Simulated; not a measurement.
Values are calculated unless marked as measured or tabulated.
Md XXII, configuration [Hg] (the NIST ground configuration). Code: a radial shooting solver on a logarithmic mesh with Libxc functionals. Model: scalar-relativistic Kohn-Sham, exchange-only r2SCAN, spin-polarised, spherical densities, finite nucleus; meta-GGA in the generalised Kohn-Sham scheme; Fermi nuclear charge, rms radius 5.89 fm (estimated from 0.836 A^(1/3) + 0.57 fm).

Radial electron density D(r) = 4 pi r^2 rho(r):

r (bohr)   D(r) (e/bohr)
0.0009887          36.24
0.001142           42.74
0.001308           49.70
0.001499           57.49
0.001731           66.63
0.001983           76.05
0.002272           86.13
0.002603           96.68
0.003006           108.1
0.003444           118.6
0.003946           128.6
0.004557           137.8
0.005221           144.7
0.005981           149.3
0.006853           151.1
0.007914           150.0
0.009067           146.3
0.01039            140.9
0.012              135.0
0.01374            131.1
0.01575            131.0
0.01804            136.3
0.02083            148.4
0.02387            164.7
0.02735            182.7
0.03158            198.2
0.03618            204.7
0.04146            200.7
0.0475             188.0
0.05485            171.7
0.06284            162.8
0.072              166.1
0.08315            181.4
0.09526            196.5
0.1091             199.0
0.125              182.7
0.1444             153.1
0.1654             131.2
0.1895             128.0
0.2189             140.8
0.2508             149.7
0.2873             139.7
0.3292             111.6
0.3802             78.61
0.4356             58.60
0.499              51.02
0.5763             47.52
0.6603             40.81
0.7564             30.27
0.8667             19.35
1.001              10.42
1.147              5.072
1.314              2.085
1.517             0.6303
1.738             0.1486
1.991            0.02411
2.282           0.002530
2.635          0.0001346

D(r) has 4 maxima, at r = 0.00702, 0.0368, 0.104, 0.253 bohr, and minima at 0.0148, 0.0649, 0.181 bohr, inside which lie 1.81, 10.69, 30.06 electrons.

Time and hardware: the run behind this needed 0.27 s (wall time) on one thread (processor not recorded).
